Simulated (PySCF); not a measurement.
NMR parameters of InH2(iPr)

InH2(iPr), C3H9In, point group C1.

Geometry (Å), atoms numbered from 1 in this order:
```xyz
13

In    1.3681    1.4873   -0.0399
H     3.1062    1.5594    0.0297
H     0.4606    2.9773   -0.0847
C     0.2485   -0.4013   -0.0445
C    -0.6986   -0.4776   -1.2364
C    -0.4951   -0.5671    1.2773
H     0.9991   -1.2050   -0.1308
H    -0.1701   -0.4321   -2.2025
H    -1.4378    0.3413   -1.2271
H    -1.2719   -1.4238   -1.2276
H    -1.0677   -1.5136    1.2938
H     0.1826   -0.5891    2.1466
H    -1.2238    0.2442    1.4463
```

GIAO calculations in PySCF 2.14.0 with density-fitted response routines on the PBE0-D3(BJ)/def2-SVP structure: isolated species, scalar relativity only through the core potential, equivalent atoms averaged; basis pcSseg-1 (def2-TZVP on In).

(1) Give the isotropic shieldings (ppm) with KT2, PBE0.

(2) And the chemical shifts, against references computed in the same way?

(3) Which part of the shielding of C4 depends on the functional?

Results:

(1) 
```csv
atoms,environment,KT2,PBE0
C4,"carbon bonded to 2 C, In, H",151.0,159.0
C5/C6,"carbon bonded to C, 3 H",160.9,162.8
H2/H3,hydrogen on a In bonded to C,24.32,24.81
H7,"hydrogen on a carbon bonded to 2 C, In",29.05,29.50
H8/H9/H10/H11/H12/H13,hydrogen on a carbon bonded to C,29.80,29.96
HOMO–LUMO gap (eV),–,3.33,5.19
```

(2) 
| atoms | nucleus, reference | KT2 | PBE0 |
| --- | --- | --- | --- |
| C4 | ¹³C, TMS | 32.2 | 25.4 |
| C5/C6 | ¹³C, TMS | 22.4 | 21.6 |
| H2/H3 | ¹H, TMS | 6.86 | 6.46 |
| H7 | ¹H, TMS | 2.13 | 1.76 |
| H8/H9/H10/H11/H12/H13 | ¹H, TMS | 1.38 | 1.31 |

(3) Diamagnetic: KT2 247, PBE0 245 ppm; paramagnetic: KT2 -96, PBE0 -86 ppm. The diamagnetic part, set mainly by inner electrons, hardly moves; the paramagnetic part goes with low-lying magnetically allowed excitations and carries the spread.

In is described by an effective core potential, so it has no shielding of its own here; spin–orbit effects on the atoms bonded to it, which can be large, are absent, and the values of these neighbours are rough.

Wall-clock times with 13 atoms in the input: PBE0/pcSseg-1 In:def2-TZVP NMR shielding, 8.7 s; KT2/pcSseg-1 In:def2-TZVP NMR shielding, 15 s. They ran on one thread (processor not recorded). Each time covers all that its run computed.
